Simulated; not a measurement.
C₇H₃NO₅W⁻, that is W(CNMe)(CO)5 with one electron more. Charge -1, multiplicity 2. Geometry r2SCAN-D4/def2-SVP, that of the neutral singlet; atoms count from 1.

```xyz
17

W    -0.282   -1.058    0.469
C     0.222    0.832   -0.369
N     0.500    1.877   -0.833
C     0.832    3.127   -1.386
H     1.920    3.287   -1.337
H     0.331    3.934   -0.831
H     0.515    3.173   -2.440
C    -0.768   -2.881    1.278
O    -1.041   -3.905    1.733
C     0.532   -0.463    2.275
O     0.985   -0.132    3.281
C    -1.090   -1.637   -1.345
O    -1.541   -1.961   -2.354
C     1.559   -1.798   -0.116
O     2.584   -2.211   -0.441
C    -2.118   -0.302    1.047
O    -3.141    0.119    1.369
```

In the def2 sets W takes a core potential; there is no spin–orbit coupling. The highest occupied level of the charge -1 doublet lies above zero (up to 1.49 eV). Energy differences put its binding near zero (0.05 eV; vertical, to the charge 0 singlet, at PBE0-D4/def2-TZVP), which leaves it undecided.

Q: Estimate the Mulliken populations from the PBE0/def2-TZVP orbitals of the program.

A: 
```json
{"atom": "W1", "charge (e)": "-0.21", "spin (α − β)": "0.28", "d electrons": "4.63"}
{"atom": "C2", "charge (e)": "-0.08", "spin (α − β)": "-0.08", "d electrons": "–"}
{"atom": "N3", "charge (e)": "-0.04", "spin (α − β)": "-0.01", "d electrons": "–"}
{"atom": "C4", "charge (e)": "-0.27", "spin (α − β)": "-0.01", "d electrons": "–"}
{"atom": "H5", "charge (e)": "0.14", "spin (α − β)": "0.00", "d electrons": "–"}
{"atom": "H6", "charge (e)": "0.14", "spin (α − β)": "0.00", "d electrons": "–"}
{"atom": "H7", "charge (e)": "0.14", "spin (α − β)": "0.00", "d electrons": "–"}
{"atom": "C8", "charge (e)": "0.21", "spin (α − β)": "-0.08", "d electrons": "–"}
{"atom": "O9", "charge (e)": "-0.18", "spin (α − β)": "-0.01", "d electrons": "–"}
{"atom": "C10", "charge (e)": "-0.01", "spin (α − β)": "0.15", "d electrons": "–"}
{"atom": "O11", "charge (e)": "-0.20", "spin (α − β)": "0.07", "d electrons": "–"}
{"atom": "C12", "charge (e)": "-0.01", "spin (α − β)": "0.15", "d electrons": "–"}
{"atom": "O13", "charge (e)": "-0.20", "spin (α − β)": "0.07", "d electrons": "–"}
{"atom": "C14", "charge (e)": "-0.01", "spin (α − β)": "0.15", "d electrons": "–"}
{"atom": "O15", "charge (e)": "-0.20", "spin (α − β)": "0.07", "d electrons": "–"}
{"atom": "C16", "charge (e)": "-0.01", "spin (α − β)": "0.15", "d electrons": "–"}
{"atom": "O17", "charge (e)": "-0.20", "spin (α − β)": "0.07", "d electrons": "–"}
```
Mulliken values and Mayer orders depend strongly on the basis.

Q: Where does the spin sit?

A: Summed by element: W 0.28, C 0.46, N -0.01, H 0.01, O 0.26, of 1 unpaired in all. Largest on single atoms: W1 0.28, C12 0.15, C16 0.15.

Q: And the Mayer bond orders between bonded heavy atoms (over 0.3)?

A: W1–C2 0.57 (2.13 Å); W1–C8 0.96 (2.05 Å); W1–C10 1.14 (2.07 Å); W1–C12 1.14 (2.07 Å); W1–C14 1.14 (2.07 Å); W1–C16 1.14 (2.07 Å); C2–N3 2.34 (1.18 Å); N3–C4 0.96 (1.41 Å); C8–O9 2.19 (1.15 Å); C10–O11 2.13 (1.15 Å); C12–O13 2.13 (1.15 Å); C14–O15 2.13 (1.15 Å); C16–O17 2.13 (1.15 Å).
